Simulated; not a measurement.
Reactions of `N[SiH2]OC[SiH3]`.

Calculated with an electronic-structure code (gas phase, PBE0-D4/def2-TZVP geometries, no zero-point term in ΔE). CBS: MP2 limit from def2 TZ/QZ plus the TZ coupled-cluster correction, frozen cores. This one scheme is used for every species. Triplets are unrestricted, without spin–orbit coupling. Each species was taken in one conformer, which may not be the lowest.

```json
{"reaction": "`N[SiH2]OC[SiH3]` + `[OH][Al]([Cl])[Cl]` → `[SiH3][O][Al]([Cl])[Cl]` + `CO[SiH2]N`", "HF/CBS(def2) (kJ/mol)": "-155", "CCSD(T)/CBS(def2) (kJ/mol)": "-127"}
{"reaction": "`N[SiH2]OC[SiH3]` → `C[SiH2]O[SiH2]N`", "HF/CBS(def2) (kJ/mol)": "-236", "CCSD(T)/CBS(def2) (kJ/mol)": "-229"}
{"reaction": "`N[SiH2]OC[SiH3]` + H₂O → `O[SiH2]OC[SiH3]` + NH₃", "HF/CBS(def2) (kJ/mol)": "-45", "CCSD(T)/CBS(def2) (kJ/mol)": "-38"}
{"reaction": "`N[SiH2]OC[SiH3]` → `[CH2]` (triplet) + `N[SiH2]O[SiH3]`", "HF/CBS(def2) (kJ/mol)": "96", "CCSD(T)/CBS(def2) (kJ/mol)": "257"}
{"reaction": "`N[SiH2]OC[SiH3]` → `CO[SiH2][SiH2]N`", "HF/CBS(def2) (kJ/mol)": "24", "CCSD(T)/CBS(def2) (kJ/mol)": "17"}
{"reaction": "`N[SiH2]OC[SiH3]` → `CO[SiH2]N` + `[SiH2]`", "HF/CBS(def2) (kJ/mol)": "197", "CCSD(T)/CBS(def2) (kJ/mol)": "216"}
{"reaction": "`N[SiH2]OC[SiH3]` + `CB(Cl)O[SiH3]` → `[SiH3]CO[SiH2]Cl` + `CB(N)O[SiH3]`", "HF/CBS(def2) (kJ/mol)": "-64", "CCSD(T)/CBS(def2) (kJ/mol)": "-60"}
{"reaction": "`N[SiH2]OC[SiH3]` + CH₄ → `CCO[SiH2]N` + SiH₄", "HF/CBS(def2) (kJ/mol)": "7", "CCSD(T)/CBS(def2) (kJ/mol)": "15"}
{"reaction": "`N[SiH2]OC[SiH3]` + HCl → `[SiH3]CO[SiH2]Cl` + NH₃", "HF/CBS(def2) (kJ/mol)": "-46", "CCSD(T)/CBS(def2) (kJ/mol)": "-47"}
{"reaction": "`N[SiH2]OC[SiH3]` + `O[SiH2]N[SiH3]` → `[SiH3]N[SiH2]O[SiH3]` + `CO[SiH2]N`", "HF/CBS(def2) (kJ/mol)": "-146", "CCSD(T)/CBS(def2) (kJ/mol)": "-125"}
```

Largest T1 diagnostic: 0.014, for `[SiH2]`.

Wall times of runs on species here (2 to 14 atoms): PBE0-D4/def2-TZVP vibrational analysis (12 runs), 0.8 s to 2.8 min each on 2 to 4 threads, plus one NVIDIA H100 GPU for one of the runs; PBE0-D4/def2-TZVP relaxation (21 runs), 0.65 s to 4 min each on 2 to 4 threads, plus one NVIDIA H100 GPU for 3 of the runs. They ran on various AMD EPYC, Arm Neoverse and Intel Xeon processors (where recorded). Some hosts and some GPUs were shared with other jobs. The program was a development build.
